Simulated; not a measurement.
`FC(F)(F)C(F)(F)F` + `[OH][SnH2][F]` → `[F][SnH2][O]C(F)(F)F` + `FC(F)F`  (substitution at a C–C bond)

Isolated molecules relaxed with PBE0-D4/def2-TZVP; ΔE leaves out vibrations. CCSD(T)/CBS adds triple-zeta CCSD(T) − MP2 to the extrapolated MP2 energy (def2 sets, frozen cores). This one scheme is used for every species. Elements past krypton have def2 core potentials. For Sn outer-core shells are correlated without core-valence functions, which leaves a few kJ/mol of doubt a bond. One conformer a species, not always the lowest.

`FC(F)(F)C(F)(F)F`:

Z-matrix (Å, degrees):
```
C
F 1 1.325
F 1 1.325 2 109.1
F 1 1.325 2 109.1 3 119.2
C 1 1.549 2 109.8 3 -120.4
F 5 1.325 1 109.8 2 -179.9
F 5 1.325 1 109.8 2 -59.9
F 5 1.325 1 109.8 2 60.1
```

`[OH][SnH2][F]`:

```xyz
6

O    -1.128   -0.123   -1.006
Sn    0.302    0.300    0.249
F     0.134   -0.991    1.663
H    -1.067   -1.002   -1.385
H     1.837   -0.001   -0.417
H    -0.079    1.816    0.896
```

`[F][SnH2][O]C(F)(F)F`:

```xyz
9

F     0.208    2.294    1.235
Sn   -0.986    1.013    0.483
O     0.046   -0.684    0.570
C     0.827   -1.093   -0.409
F     0.131   -1.657   -1.417
F     1.701   -1.996    0.022
F     1.529   -0.079   -0.967
H    -2.214    0.764    1.613
H    -1.242    1.438   -1.131
```

`FC(F)F`:

```xyz
5

F     0.130   -1.264   -0.326
C    -0.058    0.010    0.012
F     0.693    0.280    1.078
F     0.347    0.779   -0.996
H    -1.112    0.194    0.233
```

```json
{"species": "`FC(F)(F)C(F)(F)F`", "SCS-MP2/def2-TZVPP energy (Eh)": "-674.41487"}
{"species": "`[OH][SnH2][F]`", "SCS-MP2/def2-TZVPP energy (Eh)": "-390.30400"}
{"species": "`[F][SnH2][O]C(F)(F)F`", "SCS-MP2/def2-TZVPP energy (Eh)": "-726.92796"}
{"species": "`FC(F)F`", "SCS-MP2/def2-TZVPP energy (Eh)": "-337.80839"}
```

Work out ΔE.

ΔE = (-726.92796) + (-337.80839) − (-674.41487) − (-390.30400) = -0.01748 Eh = -11.0 kcal/mol. CCSD(T)/CBS gives -10.0 kcal/mol.

Largest T1 diagnostic among the species: 0.014.

In def2-TZVPP, CCSD(T) changes the Hartree–Fock value by +3.6 kcal/mol (the triples alone add +0.3 kcal/mol) and MP2 changes it by +3.7 kcal/mol. From PBE to PBE0 (25 % exact exchange), in def2-TZVPP and without D4, ΔE moves by −0.9 kcal/mol.

Wall times of runs on species here (5 to 9 atoms): PBE0-D4/def2-TZVPP single point (4 runs), 0.65 to 6.5 s each on 2 to 4 threads; CCSD(T)/def2-TZVPP single point (4 runs), 4.3 to 18 s each on 2 to 4 threads, plus one NVIDIA H100 GPU for 3 of the runs; PBE0-D4/def2-TZVP relaxation (4 runs), 3.8 s to 2.4 min each on 2 to 4 threads, plus one NVIDIA H100 GPU for 2 of the runs; PBE0-D4/def2-TZVP vibrational analysis (3 runs), 11 to 53 s each on 2 to 4 threads, plus one NVIDIA H100 GPU for one of the runs. They ran on AMD EPYC 7R13 or Arm Neoverse V2. The hosts and some GPUs were shared, so the times are rough. The program was a development build.
